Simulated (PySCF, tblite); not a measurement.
Isomers of C4H16Si4, one GFN2-xTB conformer each. Single-point energies are computed at PBE0/pcSseg-1 (PySCF, gas phase, no added dispersion term), electronic only.

```json
{"SMILES": "[SiH3][SiH2][Si@H]([SiH3])C1CCC1", "GFN2-xTB relative energy (kcal/mol)": "0.0"}
{"SMILES": "CCC[Si@H]1C[SiH2][SiH2][SiH2]1", "GFN2-xTB relative energy (kcal/mol)": "0.2"}
```

Conformers: `[SiH3:1][SiH2:2][Si@H:3]([SiH3:4])[CH:5]1[CH2:6][CH2:7][CH2:8]1` with Si1–Si2–Si3–Si4 -172°, Si2–Si3–C5–C6 -48°, Si3–C5–C6–C7 107°, C5–C6–C7–C8 10°, C6–C7–C8–C5 -10°, Si3–C5–C8–C7 -108°; `[CH3:1][CH2:2][CH2:3][Si@H:4]1[CH2:5][SiH2:6][SiH2:7][SiH2:8]1` with C1–C2–C3–Si4 179°, C2–C3–Si4–C5 -68°, C3–Si4–C5–Si6 156°, Si4–C5–Si6–Si7 -36°, C5–Si6–Si7–Si8 22°, Si6–Si7–Si8–Si4 -5°.

Problem. What does PBE0/pcSseg-1 give for the same structures?

Solution. 
```tsv
SMILES	PBE0/pcSseg-1 E (Eh)	PBE0/pcSseg-1 (kcal/mol)	GFN2-xTB (kcal/mol)	point group
CCC[Si@H]1C[SiH2][SiH2][SiH2]1	-1319.29692	0.0	0.2	C1
[SiH3][SiH2][Si@H]([SiH3])C1CCC1	-1319.23300	40.1	0.0	C1
```

GFN2-xTB puts [SiH3][SiH2][Si@H]([SiH3])C1CCC1 lowest instead. As drawn, the higher has a four-membered ring, which the lower lacks.

Problem. Which frontier levels, dipoles and rotational constants go with these structures?

Solution. 
```csv
SMILES,"HOMO (eV, PBE0/pcSseg-1)",LUMO (eV),dipole (D),"A, B, C (MHz)"
CCC[Si@H]1C[SiH2][SiH2][SiH2]1,-7.66,-0.96,1.18,"1482, 545.5, 477.5"
[SiH3][SiH2][Si@H]([SiH3])C1CCC1,-7.78,-0.83,0.99,"1125, 672.5, 478.1"
```

Problem. What happens when harmonic zero-point energies from GFN2-xTB frequencies are added?

Solution. 
```csv
SMILES,ZPE (kcal/mol),electronic (kcal/mol),with ZPE (kcal/mol)
CCC[Si@H]1C[SiH2][SiH2][SiH2]1,111.4,0.0,0.0
[SiH3][SiH2][Si@H]([SiH3])C1CCC1,108.2,40.1,36.9
```

The zero-point energies span 3.2 kcal/mol. The order is unchanged.

Wall-clock times with 24 atoms in the input: PBE0/pcSseg-1 NMR shielding in PySCF (2 runs), 69 to 92 s each. They ran on one thread of Arm Neoverse N1 or Arm Neoverse V1. Each time covers all that its run computed. The hosts were shared with other jobs.
